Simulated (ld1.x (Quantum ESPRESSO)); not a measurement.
Pseudopotential generation for Po (Z = 84): TM semilocal, PBE, scalar-relativistic.

The input file (ld1.x (Quantum ESPRESSO) 7.5):

```
&input
   title='Po', zed=84., rel=1, dft='PBE', iswitch=3,
   config='[Xe] 4f14 5d10 6s2 6p2',
   nld=2, rlderiv=2.00, eminld=-4.0, emaxld=5.0, deld=0.02
 /
 &inputp
   pseudotype=1, tm=.true., lloc=0,
   nlcc=.true., rcore=1.20,
   file_pseudopw='Po.pp', file_wfcaegen='ae.wfc', file_wfcncgen='nc.wfc'
 /
2
6P  2  1   2.00   0.00  1.60  1.60  0.0
6S  1  0   2.00   0.00  1.85  1.85  0.0
 &test
   configts(1)='6s2 6p2'
 /
```

Command:

```bash
ld1.x < Po.in > Po.out
```

Output (shortened: banner, matrices, multipoles, cross overlaps and the repeated all-electron block are left out):

```
Program LD1 v.7.5
     --------------------------- All-electron run ----------------------------

     Po
     scalar relativistic calculation

     atomic number is 84.00
     dft =PBE   lsd =0 sic =0 latt =0  beta=0.20 tr2=1.0E-14
     Exchange-correlation= PBE
                           (   1   4   3   4   0   0   0)
     mesh =1283 r(mesh) =  98.90732 a.u. xmin = -7.00 dx = 0.01250
     1 Ry =  13.60569312 eV, c = 137.03599908

     n l     nl                  e(Ry)          e(Ha)          e(eV)
     1 0     1S 1( 2.00)     -6858.0941     -3429.0470    -93309.1231
     2 0     2S 1( 2.00)     -1238.8536      -619.4268    -16855.4624
     2 1     2P 1( 6.00)     -1056.5928      -528.2964    -14375.6775
     3 0     3S 1( 2.00)      -301.6978      -150.8489     -4104.8083
     3 1     3P 1( 6.00)      -249.8287      -124.9143     -3399.0920
     4 0     4S 1( 2.00)       -71.2077       -35.6039      -968.8303
     4 1     4P 1( 6.00)       -54.2224       -27.1112      -737.7336
     3 2     3D 1(10.00)      -198.6374       -99.3187     -2702.5990
     5 0     5S 1( 2.00)       -13.9851        -6.9925      -190.2764
     5 1     5P 1( 6.00)        -9.1536        -4.5768      -124.5406
     4 2     4D 1(10.00)       -35.0858       -17.5429      -477.3663
     4 3     4F 1(14.00)       -14.0796        -7.0398      -191.5631
     5 2     5D 1(10.00)        -3.7832        -1.8916       -51.4725
     6 0     6S 1( 2.00)        -2.4966        -1.2483       -33.9676
     6 1     6P 1( 2.00)        -1.5550        -0.7775       -21.1564

     final scf error:  5.8E-15 reached in  25 iterations

     Etot =  -44383.513257 Ry,  -22191.756629 Ha, -603868.461098 eV

     Ekin =   50551.040476 Ry,   25275.520238 Ha,  687781.943763 eV
     Encl = -110995.428112 Ry,  -55497.714056 Ha,-1510169.732951 eV
     Eh   =   16865.388147 Ry,    8432.694073 Ha,  229465.295523 eV
     Exc  =    -804.513767 Ry,    -402.256884 Ha,  -10945.967433 eV

     normalization and overlap integrals

     s(1S/1S) =  1.000000  <r> =   0.0155  <r2> =    0.0003  r(max) =   0.0095
     s(2S/2S) =  1.000000  <r> =   0.0654  <r2> =    0.0051  r(max) =   0.0554
     s(2P/2P) =  1.000000  <r> =   0.0597  <r2> =    0.0044  r(max) =   0.0465
     s(3S/3S) =  1.000000  <r> =   0.1687  <r2> =    0.0326  r(max) =   0.1563
     s(3P/3P) =  1.000000  <r> =   0.1711  <r2> =    0.0340  r(max) =   0.1563
     s(4S/4S) =  1.000000  <r> =   0.3700  <r2> =    0.1544  r(max) =   0.3479
     s(4P/4P) =  1.000000  <r> =   0.3954  <r2> =    0.1775  r(max) =   0.3703
     s(3D/3D) =  1.000000  <r> =   0.1551  <r2> =    0.0281  r(max) =   0.1280
     s(5S/5S) =  1.000000  <r> =   0.8091  <r2> =    0.7328  r(max) =   0.7552
     s(5P/5P) =  1.000000  <r> =   0.9205  <r2> =    0.9537  r(max) =   0.8346
     s(4D/4D) =  1.000000  <r> =   0.4143  <r2> =    0.1979  r(max) =   0.3750
     s(4F/4F) =  1.000000  <r> =   0.4290  <r2> =    0.2190  r(max) =   0.3351
     s(5D/5D) =  1.000000  <r> =   1.1682  <r2> =    1.5687  r(max) =   0.9942
     s(6S/6S) =  1.000000  <r> =   1.9710  <r2> =    4.3513  r(max) =   1.7668
     s(6P/6P) =  1.000000  <r> =   2.4795  <r2> =    6.9163  r(max) =   2.1580

     ------------------------ End of All-electron run ------------------------

     --------------------- Generating NC pseudopotential ---------------------

      Generating local pot.: lloc=0, matching radius rcloc =   1.8500

      Computing core charge for nlcc:

       r > 1.21 : true rho core
       r < 1.21 : rho core = a sin(br)/r    a=  21.12  b=   2.10

      Integrated core pseudo-charge :  17.99

      Wfc   6P  rcut= 1.599  Using Troullier-Martins method

     ------------------- End of pseudopotential generation -------------------

     Computing logarithmic derivative in   1.98964
     Computing logarithmic derivative in   1.98964
     Computing the partial wave expansion
       no projector for channel:   0
     R is outside the sphere for l=    1 j= 0.00

     ---------------------- Testing the pseudopotential ----------------------

     Po
     scalar relativistic calculation

     atomic number is 84.00   valence charge is  6.00
     dft =PBE   lsd =0 sic =0 latt =0  beta=0.20 tr2=1.0E-14
     mesh =1283 r(mesh) =  98.90732 xmin = -7.00 dx = 0.01250

     n l     nl             e AE (Ry)        e PS (Ry)    De AE-PS (Ry)
     1 0     6S   1( 2.00)       -2.49657       -2.49658        0.00001
     2 1     6P   1( 2.00)       -1.55497       -1.55495       -0.00002

     eps = 9.7E-17  iter = 10

     Etot =  -44383.513257 Ry,  -22191.756629 Ha, -603868.461098 eV
     Etotps =   -45.526753 Ry,     -22.763377 Ha,    -619.423032 eV

     Ekin =       3.491398 Ry,       1.745699 Ha,      47.502894 eV
     Encl =     -20.666637 Ry,     -10.333319 Ha,    -281.183924 eV
     Ehrt =       6.454450 Ry,       3.227225 Ha,      87.817267 eV
     Ecxc =     -34.805964 Ry,     -17.402982 Ha,    -473.559268 eV
     (Ecc =     -31.323836 Ry,     -15.661918 Ha,    -426.182498 eV)

     ---------------------- End of pseudopotential test ----------------------
```

Generation and configuration tests took about 2.3 s on one core of a shared server CPU.

Transferability test of the new file with ld1.x, input:

```
&input
   title='Po', zed=84., rel=1, dft='PBE', iswitch=2,
   config='[Xe] 4f14 5d10 6s2 6p2'
 /
 &test
   file_pseudo='Po.pp', nconf=8,
   configts(1)='6s2 6p2',
   configts(2)='6s2 6p4',
   configts(3)='6s2 6p3',
   configts(4)='6s2 6p1',
   configts(5)='6s0 6p6',
   configts(6)='6s2 6p3.5',
   configts(7)='6s1 6p5',
   configts(8)='6s1 6p4'
 /
```

```bash
ld1.x < Po.test.in > Po.test.out
```

Pseudopotential blocks of its output, shortened (energy terms left out):

```
     ---------------------- Testing the pseudopotential ----------------------

     n l     nl             e AE (Ry)        e PS (Ry)    De AE-PS (Ry)
     1 0     6S   1( 2.00)       -2.49657       -2.49658        0.00001
     2 1     6P   1( 2.00)       -1.55497       -1.55495       -0.00002

     eps = 1.5E-15  iter =  9

     Etot =  -44383.513257 Ry,  -22191.756629 Ha, -603868.461098 eV
     Etotps =   -45.526753 Ry,     -22.763377 Ha,    -619.423033 eV

     ---------------------- End of pseudopotential test ----------------------

          ---------------------- Testing the pseudopotential ----------------------

     n l     nl             e AE (Ry)        e PS (Ry)    De AE-PS (Ry)
     1 0     6S   1( 2.00)       -1.24302       -1.24244       -0.00058
     2 1     6P   1( 4.00)       -0.41319       -0.41424        0.00104

     eps = 5.2E-15  iter = 13

     Etot =  -44385.439249 Ry,  -22192.719625 Ha, -603894.665552 eV
     Etotps =   -47.454009 Ry,     -23.727004 Ha,    -645.644680 eV
     dEtot_ae =      -1.925992 Ry
     dEtot_ps =      -1.927256 Ry,   Delta E=       0.001264 Ry

     ---------------------- End of pseudopotential test ----------------------

          ---------------------- Testing the pseudopotential ----------------------

     n l     nl             e AE (Ry)        e PS (Ry)    De AE-PS (Ry)
     1 0     6S   1( 2.00)       -1.83613       -1.83514       -0.00100
     2 1     6P   1( 3.00)       -0.95326       -0.95327        0.00001

     eps = 9.9E-16  iter = 12

     Etot =  -44384.762375 Ry,  -22192.381188 Ha, -603885.456212 eV
     Etotps =   -46.776272 Ry,     -23.388136 Ha,    -636.423609 eV
     dEtot_ae =      -1.249118 Ry
     dEtot_ps =      -1.249519 Ry,   Delta E=       0.000401 Ry

     ---------------------- End of pseudopotential test ----------------------

          ---------------------- Testing the pseudopotential ----------------------

     n l     nl             e AE (Ry)        e PS (Ry)    De AE-PS (Ry)
     1 0     6S   1( 2.00)       -3.20711       -3.21291        0.00580  !
     2 1     6P   1( 1.00)       -2.20354       -2.20873        0.00519  !

     eps = 7.5E-15  iter =  8

     Etot =  -44381.638436 Ry,  -22190.819218 Ha, -603842.952859 eV
     Etotps =   -43.649152 Ry,     -21.824576 Ha,    -593.876961 eV
     dEtot_ae =       1.874821 Ry
     dEtot_ps =       1.877602 Ry,   Delta E=      -0.002781 Ry

     ---------------------- End of pseudopotential test ----------------------

          ---------------------- Testing the pseudopotential ----------------------

     n l     nl             e AE (Ry)        e PS (Ry)    De AE-PS (Ry)
     1 0     6S   1( 0.00)       -1.38156       -1.38861        0.00704  !
     2 1     6P   1( 6.00)       -0.50474       -0.50613        0.00139

     eps = 3.0E-15  iter = 29

     Etot =  -44383.731763 Ry,  -22191.865882 Ha, -603871.434025 eV
     Etotps =   -45.741924 Ry,     -22.870962 Ha,    -622.350579 eV
     dEtot_ae =      -0.218506 Ry
     dEtot_ps =      -0.215171 Ry,   Delta E=      -0.003335 Ry

     ---------------------- End of pseudopotential test ----------------------

          ---------------------- Testing the pseudopotential ----------------------

     n l     nl             e AE (Ry)        e PS (Ry)    De AE-PS (Ry)
     1 0     6S   1( 2.00)       -1.52960       -1.52876       -0.00084
     2 1     6P   1( 3.50)       -0.67419       -0.67474        0.00055

     eps = 3.0E-15  iter = 15

     Etot =  -44385.168357 Ry,  -22192.584178 Ha, -603890.979872 eV
     Etotps =   -47.182588 Ry,     -23.591294 Ha,    -641.951809 eV
     dEtot_ae =      -1.655099 Ry
     dEtot_ps =      -1.655835 Ry,   Delta E=       0.000735 Ry

     ---------------------- End of pseudopotential test ----------------------

          ---------------------- Testing the pseudopotential ----------------------

     n l     nl             e AE (Ry)        e PS (Ry)    De AE-PS (Ry)
     1 0     6S   1( 1.00)       -1.31456       -1.31807        0.00351
     2 1     6P   1( 5.00)       -0.46037       -0.46167        0.00130

     eps = 9.1E-15  iter = 16

     Etot =  -44384.597246 Ry,  -22192.298623 Ha, -603883.209513 eV
     Etotps =   -46.611517 Ry,     -23.305758 Ha,    -634.181990 eV
     dEtot_ae =      -1.083988 Ry
     dEtot_ps =      -1.084763 Ry,   Delta E=       0.000775 Ry

     ---------------------- End of pseudopotential test ----------------------

          ---------------------- Testing the pseudopotential ----------------------

     n l     nl             e AE (Ry)        e PS (Ry)    De AE-PS (Ry)
     1 0     6S   1( 1.00)       -1.91203       -1.91525        0.00322
     2 1     6P   1( 4.00)       -1.00805       -1.00873        0.00068

     eps = 9.7E-15  iter = 15

     Etot =  -44383.869002 Ry,  -22191.934501 Ha, -603873.301246 eV
     Etotps =   -45.881934 Ry,     -22.940967 Ha,    -624.255517 eV
     dEtot_ae =      -0.355744 Ry
     dEtot_ps =      -0.355181 Ry,   Delta E=      -0.000563 Ry

     ---------------------- End of pseudopotential test ----------------------
```
